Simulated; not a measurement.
Reactions of `C=CCC[SiH3]`.

Program: an electronic-structure code. Geometries: PBE0-D4/def2-TZVP. ΔE: electronic, gas phase. CCSD(T)/CBS adds triple-zeta CCSD(T) − MP2 to the extrapolated MP2 energy (def2 sets, frozen cores). This one scheme is used for every species. Functionals use def2-TZVPP. For Se outer-core shells are correlated without core-valence functions, which leaves a few kJ/mol of doubt a bond. Scalar relativity is left out up to krypton. One conformer a species, not always the lowest.

```json
{"reaction": "`C=CCC[SiH3]` + `CBN` → `CBNC[SiH3]` + propene", "CCSD(T)/CBS(def2) (kJ/mol)": "?"}
{"reaction": "`C=CCC[SiH3]` + `S[SiH]1CO1` → `[SiH3]S[SiH]1CO1` + `C=CCC`", "CCSD(T)/CBS(def2) (kJ/mol)": "-72"}
{"reaction": "`C=CCC[SiH3]` + `FC(F)(F)S` → `C=CSC(F)(F)F` + `CC[SiH3]`", "CCSD(T)/CBS(def2) (kJ/mol)": "6"}
{"reaction": "`C=CCC[SiH3]` + `[SiH3][SeH]` → `[SiH3]C[Se][SiH3]` + propene", "CCSD(T)/CBS(def2) (kJ/mol)": "-2"}
{"reaction": "`C=CCC[SiH3]` + `OB(O)O` → `C=CCOB(O)O` + `C[SiH3]`", "CCSD(T)/CBS(def2) (kJ/mol)": "?"}
{"reaction": "`C=CCC[SiH3]` + `N[SiH](N)Cl` → `N[SiH](Cl)N[SiH3]` + `C=CCC`", "CCSD(T)/CBS(def2) (kJ/mol)": "-64"}
{"reaction": "`C=CCC[SiH3]` + `CCN` → `CCN[SiH3]` + `C=CCC`", "CCSD(T)/CBS(def2) (kJ/mol)": "?"}
{"reaction": "`C=CCC[SiH3]` + HCl → `C=CCCCl` + SiH₄", "CCSD(T)/CBS(def2) (kJ/mol)": "47"}
{"reaction": "`C=CCC[SiH3]` + H–F → `C=CCCF` + SiH₄", "CCSD(T)/CBS(def2) (kJ/mol)": "73"}
{"reaction": "`C=CCC[SiH3]` + `C#CCO` → `C#CCOC=C` + `CC[SiH3]`", "CCSD(T)/CBS(def2) (kJ/mol)": "20"}
```

(1) Fill in the missing values. (Best estimate.)

Largest T1 diagnostic: 0.013, for `S[SiH]1CO1`.

Answers

(1) The program gave: `C=CCC[SiH3]` + `CBN` → `CBNC[SiH3]` + propene: +36.7 kJ/mol; `C=CCC[SiH3]` + `OB(O)O` → `C=CCOB(O)O` + `C[SiH3]`: +39.4 kJ/mol; `C=CCC[SiH3]` + `CCN` → `CCN[SiH3]` + `C=CCC`: -55.1 kJ/mol.

Wall-clock times of runs on species here (2 to 15 atoms): PBE0-D4/def2-TZVPP single point (26 runs), 0.15 to 10 s each on 2 to 4 threads, plus one NVIDIA H100 GPU for one of the runs; PBE0-D4/def2-TZVP vibrational analysis (18 runs), 1.2 s to 5 min each on 2 to 4 threads. They ran on various AMD EPYC, Arm Neoverse and Intel Xeon processors (where recorded). Some hosts and some GPUs were shared, and the program was a development build.
